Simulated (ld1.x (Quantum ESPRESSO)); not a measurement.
**Building the PAW potential for Ho (Wu–Cohen, fully relativistic).**

Ho (Z = 67), PAW, made with ld1.x (Quantum ESPRESSO) 7.5 (Wu–Cohen, fully relativistic). Core [Xe], reference 4f10 5d0 6s0 6p0 (charge +3). Waves: 6s (bound, empty): rcut 2.46, rcutus 2.84 bohr; 6s channel at -0.8 Ry: rcut 2.46, rcutus 2.84 bohr; 6p (bound, empty): rcut 2.68, rcutus 3.16 bohr; 6p channel at 0.45 Ry: rcut 2.68, rcutus 3.16 bohr; 5d (bound, empty): rcut 2.04, rcutus 2.46 bohr; 5d channel at 2.2 Ry: rcut 2.04, rcutus 2.46 bohr; 4f (bound): rcut 0.70, rcutus 0.86 bohr; 4f channel at -1.95 Ry: rcut 0.70, rcutus 0.86 bohr. Local part: all-electron potential smoothed inside 0.76 bohr (lloc = -2). Core correction: Bessel-smoothed model core, default radius (core density twice the valence density). Augmentation charge: GAUSS, radius 0.54 bohr.

Open shells are filled in proportion to 2j + 1 (rel_dist='average').

What the tests gave:

| Property | Result |
| --- | --- |
| Configuration tests | test run stopped at test 5 of 7 (negative rho), 1 before it not solved; not counted: 4f11 5d0 6s0 6p1 (solver errors, printed error -2.0 eV) |

The ghost test of this file was not conclusive.

Generation and tests took about 3.9 s on one core of a shared server CPU.
